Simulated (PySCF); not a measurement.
**Heavy-atom effects in `[CH3][In]([CH3])[OH]`, C2H7InO**

Geometry:
| atom | x (Å) | y (Å) | z (Å) |
| --- | --- | --- | --- |
| In1 | -0.071 | -0.276 | 0.035 |
| C2 | 2.057 | -0.523 | -0.135 |
| H3 | 2.511 | 0.239 | -0.784 |
| H4 | 2.267 | -1.524 | -0.537 |
| H5 | 2.509 | -0.447 | 0.865 |
| C6 | -1.417 | 1.412 | -0.039 |
| H7 | -1.209 | 2.092 | 0.801 |
| H8 | -2.464 | 1.083 | 0.020 |
| H9 | -1.268 | 1.970 | -0.975 |
| O10 | -0.930 | -2.075 | 0.337 |
| H11 | -1.887 | -2.036 | 0.443 |

Method: GIAO shieldings at PBE0/pcSseg-1 (x2c-TZVPall-2c with s functions decontracted on In), no solvent, Gaussian nuclear model, structure from PBE0-D3(BJ)/def2-SVP; PySCF 2.14 with density-fitted X2C routines.

Equivalent atoms are averaged.

Isotropic shieldings, scalar-relativistic X2C:
```csv
atoms,σ (ppm)
In1,2554
O10,230.6
C2/C6,190.1
H3/H4/H5/H7/H8/H9,31.09
H11,28.69
```

Q: Give the shieldings of the two-component calculation and the changes.

A: 
```tsv
atoms	place against the nearest atom past Zn	spin change	σ, full (ppm)
In1	itself	+799	3353
O10	bonded	+1.9	232.5
C2/C6	bonded	-6.0	184.1
H3/H4/H5/H7/H8/H9	2 bonds away	-0.03	31.06
H11	2 bonds away	-0.13	28.56
```

Spin change: spin–orbit X2C less spin-free X2C; at a heavy nucleus it also holds the spin-dependent field terms, which shield all compounds of the element alike (a few ppm at F already). Among H and C the largest spin change is at C2/C6 (bonded): deshielded by 6.0 ppm, so its chemical shift rises against a spin-free estimate.

Q: How much does spin–orbit coupling lower the total energy, and what happens to the HOMO–LUMO gap?

A: With screened-nuclear spin–orbit coupling the energy falls by 19.7 eV, nearly all of it in the cores of the heavy atoms; the gap goes from 6.75 to 6.74 eV.

Timing: of two timed runs behind this (inputs of 11 atoms), the shorter needed 24 s of wall time and the longer 65 s, on one thread of AMD EPYC 7R43. The hosts were shared with other jobs.
